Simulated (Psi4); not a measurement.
Someone meant to run PBE0/STO-3G run with Psi4 on H₃Cl₃GaN, triplet, at the geometry of the source list (a higher spin typed on purpose: for a closed-shell molecule this is an excited state).

Here is a job for Psi4.
```
memory 2 GB

molecule {
0 3
Ga
Cl 1 2.100212
Cl 1 2.100124 2 118.252450
Cl 1 118.259981 3 2.100180 2 -154.016555
N  1 2.280857 3 97.655530 2 102.990713
H  5 1.018192 1 110.265824 3 109.494453
H  5 1.018173 6 108.663582 1 120.961934
H  5 1.018213 7 108.665476 6 -118.078324
}

set basis sto-3g
set reference uks

energy('pbe0')
print_variables()
```

The log (banner, timings and long lists left out):

```
   @DF-UKS iter  87: -3322.30947605049641   -2.24446e+01   1.33163e-02 ADIIS/DIIS
   @DF-UKS iter  88: -3321.78364101265015    5.25835e-01   1.86116e-02 ADIIS/DIIS
   @DF-UKS iter  89: -3321.89819903083753   -1.14558e-01   1.70779e-02 ADIIS/DIIS
   @DF-UKS iter  90: -3321.82653544798632    7.16636e-02   1.78044e-02 ADIIS/DIIS
   @DF-UKS iter  91: -3321.82783700742584   -1.30156e-03   1.77480e-02 ADIIS/DIIS
   @DF-UKS iter  92: -3321.83751016984343   -9.67316e-03   1.77955e-02 ADIIS/DIIS
   @DF-UKS iter  93: -3321.61800227137928    2.19508e-01   2.06578e-02 ADIIS/DIIS
   @DF-UKS iter  94: -3322.22305502805330   -6.05053e-01   1.41565e-02 ADIIS/DIIS
   @DF-UKS iter  95: -3322.55106339105896   -3.28008e-01   8.57138e-03 ADIIS/DIIS
   @DF-UKS iter  96: -3310.84817640633082    1.17029e+01   1.16362e-02 ADIIS/DIIS
   @DF-UKS iter  97: -3322.20358325955704   -1.13554e+01   6.79597e-03 ADIIS/DIIS
   @DF-UKS iter  98: -3322.60842108536281   -4.04838e-01   7.13982e-03 ADIIS/DIIS
   @DF-UKS iter  99: -3322.65454346056458   -4.61224e-02   6.01375e-03 ADIIS/DIIS
   @DF-UKS iter 100: -3322.65358019793075    9.63263e-04   6.05583e-03 ADIIS/DIIS

PsiException: Could not converge SCF iterations in 100 iterations.

  Failed to converge.

Traceback (most recent call last):
  File "psi4", line 375, in <module>
  File "<string>", line 29, in <module>
  File "site-packages/psi4/driver/driver.py", line 533, in energy
  File "site-packages/psi4/driver/procrouting/proc.py", line 2760, in run_scf
  File "site-packages/psi4/driver/procrouting/proc.py", line 2047, in scf_helper
  File "site-packages/psi4/driver/procrouting/scf_proc/scf_iterator.py", line 93, in scf_compute_energy
  File "site-packages/psi4/driver/procrouting/scf_proc/scf_iterator.py", line 86, in scf_compute_energy
  File "site-packages/psi4/driver/procrouting/scf_proc/scf_iterator.py", line 609, in scf_iterate

psi4.driver.p4util.exceptions.SCFConvergenceError: Could not converge SCF iterations in 100 iterations.

Printing out the relevant lines from the Psithon --> Python processed input file:
    H  5 1.018213 7 108.665476 6 -118.078324
    """)
    core.IO.set_default_namespace("")
    core.set_global_option("BASIS", "sto-3g")
    core.set_global_option("REFERENCE", "uks")
--> energy('pbe0')
    print_variables()

!-------------------------------------------------------!
!                                                       !
!  Could not converge SCF iterations in 100 iterations. !
!                                                       !
!-------------------------------------------------------!
```

Problem. Why isn't this the intended calculation, and what should change?

Solution. Distance and angle are swapped in row 4. The run doesn't converge: `Could not converge SCF iterations in 100 iterations.`. Mend: distance first, then angle.
```diff
 Cl 1 2.100124 2 118.252450
-Cl 1 118.259981 3 2.100180 2 -154.016555
+Cl 1 2.100180 3 118.259981 2 -154.016555
 N  1 2.280857 3 97.655530 2 102.990713
```
The mended run converges to -3323.03746 Eh.
